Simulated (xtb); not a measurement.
Input for xtb (a single point on neutral, closed-shell AsF3 at a planar, T-shaped geometry, far from its pyramidal minimum):
```
$ xtb mol.xyz --gfn 2 --chrg 0 --uhf 0 --json

# file mol.xyz
4

F     -1.81709754    -0.89059814     0.07325721
As     0.13359581    -0.30753965     0.03210749
F      1.89596431     0.70904560    -0.05430292
F     -0.56871808     1.30919791    -0.13668175
```

Task: Give the dipole moment at the level xtb with GFN2-xTB.

Result: 1.31 D

Task: Estimate the partial charges in atom order that GFN2-xTB returns for this input.

Result: F1 -0.24, As2 0.59, F3 -0.24, F4 -0.10

Task: What HOMO-LUMO gap does GFN2-xTB give?

Result: 1.22 eV

Task: Give the total energy at the level GFN2-xTB.

Result: -16.568162 Ha
